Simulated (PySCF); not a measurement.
A species of formula C8H12P2 has this rotational fingerprint, computed with PBE0/pcSseg-1 in PySCF (dipole) on a GFN2-xTB geometry, gas phase:

```
Rotational constants : A = 1679, B = 685.6, C = 544.7 MHz
Dipole components    : |μa| = 0.81 D, |μb| = 2.06 D, |μc| = 0.01 D
Inertial defect      : -110.35 u·Å²
κ                    : -0.75
```

Problem. Which structure is it? (One computed conformer of each.)
A. `[CH3:1][c:2]1[p:3][cH:4][c:5]([CH:6]([CH3:7])[CH3:8])[cH:9][p:10]1` with C4–C5–C6–C7 66°
B. `[CH3:1][c:2]1[cH:3][cH:4][c:5]([P:6]([CH3:7])[PH2:8])[cH:9][cH:10]1` with C4–C5–P6–C7 117°, C5–P6–P8–H 76° and 168°
C. `[CH3:1][c:2]1[cH:3][cH:4][p:5][c:6]([CH:7]([CH3:8])[CH3:9])[p:10]1` with P5–C6–C7–C8 -67°
D. `[CH3:1][P:2]([CH3:3])[c:4]1[cH:5][cH:6][cH:7][cH:8][c:9]1[PH2:10]` with C1–P2–C4–C5 12°, C8–C9–P10–H -6° and -99°
E. `[CH3:1][c:2]1[cH:3][c:4]([CH:5]([CH3:6])[CH3:7])[p:8][cH:9][p:10]1` with C3–C4–C5–C6 -117°

Solution. E. It is Cc1cc(C(C)C)pcp1, an asymmetric top. The candidates at the same level (rigid rotor, commonest isotopes):

```tsv
SMILES	A (MHz)	B (MHz)	C (MHz)	μa (D)	μb (D)	μc (D)	Δ (u·Å²)	point group	rotor
CP(C)c1ccccc1P	1324	906.9	609.7	0.51	1.50	0.26	-110.07	C1	asymmetric top
Cc1ccpc(C(C)C)p1	1713	722.8	571.3	1.18	0.13	0.06	-109.58	near Cs	asymmetric top
Cc1cc(C(C)C)pcp1	1679	685.6	544.7	0.81	2.06	0.01	-110.35	near Cs	asymmetric top
Cc1ccc(P(C)P)cc1	2179	521.4	483.3	1.30	0.06	0.48	-155.50	C1	near-prolate asymmetric top
Cc1pcc(C(C)C)cp1	1921	613.7	517.9	1.50	0.13	0.09	-110.66	–	asymmetric top
```

`Cc1ccc(P(C)P)cc1` has A 30 % too high; `CP(C)c1ccccc1P` has B 32 % too high; `Cc1ccpc(C(C)C)p1` has B 5 % too high; `Cc1pcc(C(C)C)cp1` has A 14 % too high. No structure here is proved a minimum.

Timing: 5 timed runs behind this (PBE0/pcSseg-1 NMR shielding; inputs of 22 atoms) took 44 s to 2.4 min of wall time each (median 64 s), on one thread of various Arm Neoverse and Intel Xeon processors (where recorded). Some hosts were shared with other jobs.
